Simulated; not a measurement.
Task: The table gives one normalised radial function P(r) = r R(r) of Rg0.25+ in [Rn] 5f14 6d10 7s0.75 (r in bohr). Method: scalar-relativistic Kohn-Sham, LDA (Slater exchange, Perdew-Wang correlation), spin-unpolarised, spherical densities, point nucleus; computed with a radial shooting solver on a logarithmic mesh with Libxc functionals.

r,P
0.0005249,0.0000
0.0008416,0.0000
0.001338,0.0000
0.002129,0.0000
0.003413,0.0000
0.005428,0.0001
0.008633,0.0003
0.01384,0.0017
0.02201,0.0083
0.03501,0.0359
0.05612,0.1344
0.08926,0.3772
0.142,0.6986
0.2276,0.5676
0.362,-0.4375
0.5757,-1.2839
0.9229,-0.9452
1.468,-0.2972
2.334,-0.0391
3.743,-0.0016
5.952,0.0000

Which n and l does it have? It may be an empty orbital.

Result: n = 5, l = 3: the number of nodes gives n - l - 1 = 1, the rise at small r (about r^(l+1), flatter next to the nucleus through relativity) gives l, and the extent must fit the shell. The curve is that of 5f. 5f: eigenvalue -65.292 eV, 1 radial node at r = 0.306 bohr, <r> = 0.730 bohr, 90 % of the charge inside 1.10 bohr.

Timing: the run behind this needed 0.28 s of wall time on one thread (processor not recorded).
